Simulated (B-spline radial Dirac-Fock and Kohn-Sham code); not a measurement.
# Dipole and non-dipole photoemission parameters of No³⁺ 4f5/2

System: No³⁺, [Rn] 5f13; threshold 688.6 eV (orbital energy of the model). Model: Dirac-Hartree-Slater photoionisation with a Latter tail; cross sections with all multipoles, angular parameters from the dipole term and its interference with E2. Program: a radial B-spline solver.

For linearly polarised light dσ/dΩ = σ/(4π) [1 + β P₂(cos θ) + (δ + γ cos²θ) sin θ cos φ], with θ from the polarisation vector and φ the angle between the beam and the projection of the electron momentum on the plane normal to the polarisation.

```csv
hν (eV),σ (kb),β,γ,δ
758,723,1.231,0.039,-0.001
1000,1200,0.376,-0.049,-0.005
1160,900,0.494,-0.069,0.000
1180,868,0.510,-0.071,0.001
1253.6,762,0.567,-0.075,0.006
1486.9,513,0.721,-0.071,0.022
2460,130,1.008,0.108,0.076
3270,54.1,1.073,0.312,0.110
3330,51.1,1.075,0.327,0.113
3840,32.1,1.085,0.456,0.132
4000,28.1,1.086,0.494,0.138
5770,7.96,1.055,0.878,0.198
7660,2.84,0.998,1.207,0.259
8020,2.39,0.987,1.261,0.270
9251.7,?,?,?,?
12000,0.505,0.872,1.738,0.389
```

Question: Give the values at Ga Kα (9251.7 eV).

Answer: σ = 1.39 kb, β = 0.949, γ = 1.430, δ = 0.308.

Values without a named source are computed, but for edge energies of neutral atoms, which are taken from tables.
